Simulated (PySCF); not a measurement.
AlF2H4NO2Si, SMILES [OH][Al]([OH])[NH][SiH](F)F. Atoms are numbered in the order given.

```xyz
11

Si    -0.2190    -1.4950     0.0000
F      0.1856    -2.4112     1.2751
F      0.1856    -2.4112    -1.2751
N      0.6515    -0.0269     0.0000
Al     0.0258     1.6529     0.0000
O      1.0318     3.0167     0.0000
O     -1.6595     1.8215     0.0000
H     -1.6700    -1.2631     0.0000
H      1.6652    -0.1424     0.0000
H      1.9893     3.0754     0.0000
H     -2.1336     2.6569     0.0000
```
Charge 0, spin multiplicity 1.

Geometry: B3LYP-D3(BJ)/def2-SVP. The structure was generated by enumeration; whether it is a known compound was not checked. One conformer was computed; it need not be the lowest.

Computed with B3LYP/def2-TZVP (PySCF).

ESP charges are fitted to the potential on shells at 1.4 to 2.0 van der Waals radii. Atomic charges (e):

```
atom    IAO  meta-Löwdin  Löwdin  Mulliken  ESP fit
----  -----  -----------  ------  --------  -------
Si1    1.56         1.39    0.01      0.77     1.04
F2    -0.54        -0.51   -0.01     -0.33    -0.34
F3    -0.54        -0.51   -0.01     -0.33    -0.34
N4    -1.01        -0.85   -0.16     -0.48    -1.00
Al5    1.35         1.21   -0.13      0.67     1.20
O6    -0.83        -0.79   -0.12     -0.55    -0.85
O7    -0.83        -0.78   -0.11     -0.55    -0.81
H8    -0.16        -0.12   -0.03     -0.05    -0.12
H9     0.28         0.25    0.19      0.22     0.38
H10    0.37         0.35    0.18      0.31     0.43
H11    0.37         0.35    0.19      0.32     0.43
```
